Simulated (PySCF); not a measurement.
# Unknown compound

Molecular formula: C7H12O. Simulated spectra:

1H NMR (500 MHz, computed): δ 9.77 (d, 1H), 2.14 (m, 2H), 1.93 (m, 1H), 1.52 (m, 1H), 1.37 (m, 2H), 1.30 (m, 2H), 1.18 (m, 2H), 1.10 (m, 1H).

13C{1H} NMR (computed): δ 209.0 (CH), 50.2 (CH), 28.2 (CH2), 26.5 (CH2, 2C), 25.0 (CH2, 2C).

[PySCF 2.14.0 with density-fitted response routines: NMR shieldings at PBE0/pcSseg-1/GIAO; geometry from PBE0-D3(BJ)/def2-SVP; non-relativistic Hamiltonian; one computed conformer; equivalent nuclei averaged; isolated molecule]

δ = σ(ref) − σ, references computed at the same level: TMS for 1H and 13C.

Question: Which candidate is it?
A. O=CC1CCCCC1
B. COC1=CCCCC1
C. C=CC(=O)C(C)(C)C
D. CO[C@H]1C=CCCC1
E. C=CC(=C)OC(C)C

Answer: A. 

Rings plus π bonds: 2 (1 ring in the answer). 5 carbon signals for 7 carbons: some carbons are equivalent by symmetry or fast rotation. Carbon types of the structure: 2 × CH, 5 × CH2, which accounts for all hydrogens. δC 209.0: aldehyde carbonyl carbon; low-lying n→π* states of the double bond to the heteroatom give a large paramagnetic term (-272 ppm). δC 50.2: sp3 CH α to a carbonyl; α to the electron-withdrawing carbonyl group. δC 28.2, 26.5, 25.0: sp3 CH2 in a ring; saturated and bonded to C and H only. δH 9.77: hydrogen on an aldehyde carbonyl carbon; the formyl region, downfield of aromatic protons. δH 1.93: hydrogen on an sp3 CH α to a carbonyl; α to C=O.

The others: C=CC(=C)OC(C)C would give 6 carbon signals, not 5; COC1=CCCCC1 would give 7 carbon signals, not 5; CO[C@H]1C=CCCC1 would give 7 carbon signals, not 5; C=CC(=O)C(C)(C)C would give 4 signals for carbon-bound and other non-exchanging H, not 8.

Shifts are as computed. Against solution values, carbons near 30 ppm lie about +2 ppm off and those near 130 ppm about +5 ppm. Of 1211 compounds with measured shifts, 218 miss one by over three times the rms of a fit or turn the order of signals round; such compounds aren't used in these exercises. No couplings were computed; multiplicities are counted from neighbouring protons, with m where these are inequivalent, close in shift, in a saturated or five-membered ring or joined by F or P, and br s for small geminal =CH2 splittings.

Run times: 5 timed runs behind this (PBE0/pcSseg-1 NMR shielding; inputs of 20 atoms) took 25 to 42 s of wall time each (median 30 s), on one thread (processor not recorded).
